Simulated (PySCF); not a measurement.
# Am⁶⁷⁺: ionisation energy

Am⁶⁷⁺ [Ar] 3d10 → Am⁶⁸⁺ [Ar] 3d9 [3d3/2^4 3d5/2^5, M_J = 5/2], as a difference of total energies. Calculation: PySCF 2.14, in an uncontracted even-tempered set (15 s from 23 bohr⁻², ratio 2.8; 13 p from 30 bohr⁻², ratio 2.8; 8 d from 30 bohr⁻², ratio 2.8; 3 f from 110 bohr⁻², ratio 3); the two-component X2C-1e Hamiltonian. Correlated levels: [Ne] frozen; the 72 highest virtual spinors dropped. "Screened" scales the spin-orbit matrix elements by Boettger's factors to mimic the two-electron term; Breit and QED terms are absent.

```
                    method  ionisation energy (eV)
           GHF (spin-free)                  8139.8
          GMP2 (spin-free)                  8141.2
 GHF (screened spin-orbit)                  8049.3
GMP2 (screened spin-orbit)                  8050.7
```

Breit and QED terms and the two-electron picture change are absent.

The spin-free rows lack the spin-orbit shift.

For comparison: 8040 ± 40 eV (theoretical estimate listed by NIST; NIST Atomic Spectra Database, ionization energies).
